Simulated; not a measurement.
Born–Oppenheimer molecular dynamics of CH9NSSi (13 atoms, charge 0, multiplicity 1). It starts at the highest image of a converged band. Of that band: Neighbouring images differ by up to 2.0 eV, so the band resolves the path poorly. A vibrational analysis at the climbing image gives one clearly imaginary mode, 1071i cm⁻¹: a first-order saddle point.

These are results of RKS B3LYP-D4/def2-SVP, not measurements.

* ensemble: NVE (velocity Verlet)
* time step: 0.5 fs
* steps asked: 200
* starting velocities drawn for: 100 K
* seed: 4141

Frames 5 fs apart, positions in Å.

Velocities at 25.0 fs (Å/ps):

```
Si 1.53 -8.76 -1.31
C -5.58 0.43 -15.96
H 16.05 28.24 -0.81
H -32.07 15.61 8.01
N -1.36 -0.32 -3.04
H 8.70 -0.65 70.24
S 0.99 4.25 5.67
H 9.47 -22.54 15.44
H -1.24 33.19 -7.14
H 6.29 44.23 -3.10
H -6.36 -4.48 -0.61
H 6.25 -4.01 -7.69
H 4.18 18.66 13.98
```

```xyz
13
Properties=species:S:1:pos:R:3 time_fs=25.0 energy_less_start_eV=-0.880 T=719
Si -0.182 0.446 -0.357
C 0.133 -1.260 0.489
H -1.514 0.943 0.194
H 1.071 1.198 -0.525
N -0.670 0.401 -2.028
H 0.461 0.131 2.174
S 0.190 1.610 2.016
H -0.087 -2.161 -0.134
H 1.183 -1.429 0.815
H -0.463 -1.377 1.428
H -0.050 0.453 -2.817
H -1.609 0.295 -2.335
H 1.521 1.873 1.992
13
Properties=species:S:1:pos:R:3 time_fs=30.0 energy_less_start_eV=-1.124 T=890
Si -0.181 0.401 -0.370
C 0.111 -1.261 0.418
H -1.401 1.047 0.179
H 0.989 1.293 -0.482
N -0.674 0.398 -2.044
H 0.452 0.420 2.509
S 0.200 1.625 2.051
H -0.068 -2.219 -0.070
H 1.167 -1.249 0.755
H -0.443 -1.180 1.365
H -0.033 0.426 -2.845
H -1.647 0.259 -2.371
H 1.520 1.963 2.077
13
Properties=species:S:1:pos:R:3 time_fs=35.0 energy_less_start_eV=-1.131 T=895
Si -0.191 0.363 -0.403
C 0.106 -1.258 0.372
H -1.336 1.085 0.181
H 1.002 1.330 -0.442
N -0.681 0.390 -2.073
H 0.465 0.610 3.000
S 0.213 1.647 2.093
H -0.111 -2.240 -0.080
H 1.159 -1.131 0.668
H -0.477 -1.109 1.298
H -0.027 0.382 -2.829
H -1.617 0.216 -2.356
H 1.490 2.051 2.182
13
Properties=species:S:1:pos:R:3 time_fs=40.0 energy_less_start_eV=-1.240 T=972
Si -0.207 0.342 -0.455
C 0.111 -1.255 0.353
H -1.365 1.060 0.204
H 0.985 1.204 -0.422
N -0.683 0.381 -2.104
H 0.443 0.857 3.413
S 0.228 1.668 2.149
H -0.147 -2.190 -0.145
H 1.181 -1.180 0.613
H -0.499 -1.190 1.268
H -0.005 0.315 -2.873
H -1.651 0.148 -2.382
H 1.500 2.161 2.287
13
Properties=species:S:1:pos:R:3 time_fs=45.0 energy_less_start_eV=-1.634 T=1250
Si -0.231 0.335 -0.515
C 0.120 -1.260 0.354
H -1.385 0.961 0.185
H 1.047 1.081 -0.426
N -0.688 0.368 -2.150
H 0.313 1.391 3.451
S 0.251 1.683 2.225
H -0.155 -2.134 -0.278
H 1.189 -1.365 0.606
H -0.462 -1.349 1.287
H -0.045 0.230 -2.904
H -1.606 0.085 -2.427
H 1.462 2.261 2.357
13
Properties=species:S:1:pos:R:3 time_fs=50.0 energy_less_start_eV=-1.493 T=1150
Si -0.255 0.333 -0.570
C 0.130 -1.290 0.358
H -1.422 0.880 0.137
H 1.110 1.041 -0.468
N -0.696 0.353 -2.213
H 0.136 1.843 3.778
S 0.276 1.702 2.299
H -0.152 -2.060 -0.388
H 1.179 -1.548 0.600
H -0.408 -1.504 1.299
H -0.035 0.133 -2.971
H -1.628 0.013 -2.489
H 1.446 2.380 2.365
13
Properties=species:S:1:pos:R:3 time_fs=55.0 energy_less_start_eV=-1.647 T=1258
Si -0.269 0.331 -0.613
C 0.139 -1.338 0.351
H -1.489 0.882 0.082
H 1.013 1.056 -0.547
N -0.708 0.329 -2.296
H -0.013 2.204 3.698
S 0.301 1.725 2.389
H -0.185 -2.047 -0.438
H 1.187 -1.613 0.546
H -0.419 -1.597 1.261
H -0.030 0.053 -2.987
H -1.624 -0.029 -2.529
H 1.434 2.488 2.338
13
Properties=species:S:1:pos:R:3 time_fs=60.0 energy_less_start_eV=-1.732 T=1318
Si -0.281 0.323 -0.645
C 0.141 -1.389 0.319
H -1.492 0.914 -0.019
H 0.920 1.189 -0.626
N -0.720 0.301 -2.375
H -0.146 2.534 3.403
S 0.327 1.751 2.487
H -0.224 -2.123 -0.431
H 1.223 -1.570 0.470
H -0.476 -1.603 1.213
H -0.009 -0.034 -3.038
H -1.643 -0.077 -2.601
H 1.378 2.560 2.301
13
Properties=species:S:1:pos:R:3 time_fs=65.0 energy_less_start_eV=-1.457 T=1125
Si -0.294 0.309 -0.678
C 0.128 -1.427 0.258
H -1.487 0.959 -0.105
H 0.851 1.343 -0.667
N -0.725 0.265 -2.439
H -0.355 2.939 3.286
S 0.355 1.775 2.582
H -0.208 -2.244 -0.398
H 1.209 -1.497 0.427
H -0.464 -1.517 1.179
H -0.039 -0.116 -3.080
H -1.631 -0.132 -2.696
H 1.360 2.643 2.241
13
Properties=species:S:1:pos:R:3 time_fs=70.0 energy_less_start_eV=-1.743 T=1325
Si -0.307 0.293 -0.718
C 0.104 -1.438 0.177
H -1.520 0.981 -0.132
H 0.726 1.339 -0.657
N -0.725 0.224 -2.485
H -0.337 2.892 2.919
S 0.377 1.815 2.685
H -0.155 -2.363 -0.381
H 1.186 -1.455 0.423
H -0.395 -1.399 1.172
H -0.040 -0.190 -3.127
H -1.617 -0.182 -2.756
H 1.312 2.649 2.177
13
Properties=species:S:1:pos:R:3 time_fs=75.0 energy_less_start_eV=-1.809 T=1371
Si -0.327 0.271 -0.769
C 0.084 -1.422 0.098
H -1.524 0.905 -0.145
H 0.727 1.287 -0.602
N -0.718 0.179 -2.517
H -0.485 2.917 2.548
S 0.403 1.854 2.789
H -0.126 -2.398 -0.350
H 1.151 -1.440 0.370
H -0.346 -1.334 1.103
H -0.019 -0.230 -3.133
H -1.632 -0.224 -2.757
H 1.311 2.582 2.091
13
Properties=species:S:1:pos:R:3 time_fs=80.0 energy_less_start_eV=-1.711 T=1303
Si -0.353 0.243 -0.828
C 0.076 -1.385 0.031
H -1.555 0.781 -0.151
H 0.825 1.208 -0.548
N -0.708 0.133 -2.534
H -0.598 2.818 2.289
S 0.427 1.899 2.888
H -0.187 -2.384 -0.374
H 1.163 -1.421 0.240
H -0.400 -1.333 1.037
H 0.009 -0.264 -3.135
H -1.617 -0.251 -2.737
H 1.349 2.442 2.026
```

Of the whole run (100 fs, mean temperature of the second half 1266 K): The conserved energy stayed within 0.19 meV per atom of its start (net change -0.14 meV per atom), so the integration is sound. The kinetic energy rose, since the run started high on the potential surface and went downhill. It ends in pieces (CH7NSi + H2S), so much of that is their flight and rotation, not heat. A run of 0.1 ps of so small a system gives no equilibrium averages. The orbitals stay closed-shell, which can raise the energy where a bond breaks towards radicals; this wasn't checked here.

The run took 5.2 min on 2 threads of Intel(R) Xeon(R) 6975P-C (Granite Rapids) (shared host), peak memory 0.25 GiB.
